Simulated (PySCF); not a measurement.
**Telling isomers of C$_{4}$H$_{5}$ClOSi apart by NMR**

- geometry: GFN2-xTB
- GIAO PBE0/pcSseg-1 shieldings
- run in PySCF 2.14.0 with density-fitted response routines
- gas phase, fast rotation and ring inversion assumed for equivalent nuclei, one conformer, no relativistic terms

Chemical shifts δ = σref − σ; TMS for 1H (σref 31.72), 13C (σref 186.93), all at this level. Where no couplings were computed, multiplicities follow the n + 1 count of equivalent neighbours, and m marks all less simple cases (inequivalent or close neighbours, rings, F or P nearby). Shifts are as computed. Against solution values, carbons near 30 ppm lie about +3 ppm off and those near 130 ppm about +5 ppm; carbons on Cl a further +6 ppm. Of 1313 compounds with measured shifts, 239 miss one by over three times the rms of a fit or turn the order of signals round; such compounds aren't used in these exercises. Carbons bonded to Cl come out too deshielded.

(1) Tabulate the signals of `O=C=C(Cl)/C=C/[SiH3]`, `Cl[SiH2]c1ccco1` and their relative energies.

(2) What is the quickest way to tell O=C=C(Cl)/C=C/[SiH3] from Cl[SiH2]c1ccco1?

## Answers

(1) 
```json
{"SMILES": "O=C=C(Cl)/C=C/[SiH3]", "carbon types": "2×C 2×CH", "δC": "223.0, 136.6, 121.8, 72.8", "δH": "6.62 (d, 1H), 6.10 (m, 1H), 4.33 (d, 3H)", "E rel. (kcal/mol)": "59.9"}
{"SMILES": "Cl[SiH2]c1ccco1", "carbon types": "1×C 3×CH", "δC": "154.7, 153.8, 131.4, 117.1", "δH": "7.89 (m, 1H), 7.39 (m, 1H), 6.80 (m, 1H), 5.64 (s, 2H)", "E rel. (kcal/mol)": "0.0"}
```

Energies are electronic energies at PBE0/pcSseg-1 on these geometries, without zero-point or thermal terms, each for the one conformer computed, which needn't be the lowest.

(2) Both give the same number of carbon signals, but DEPT or the intensities differ. The first has a central carbon of a ketene (C) at 223.0 ppm, the second a substituted aromatic carbon next to the ring oxygen (C) at 153.8 ppm. Their most deshielded carbons lie at 223.0 and 154.7 ppm. In the proton spectra the most deshielded non-exchanging signals are 6.62 (d, 1H) and 7.89 (m, 1H).

Of two timed runs behind this (PBE0/pcSseg-1 NMR shielding; inputs of 12 atoms), the shorter took 21 s of wall time and the longer 29 s, on one thread of AMD EPYC 7R43 (where recorded). Some hosts were shared with other jobs.
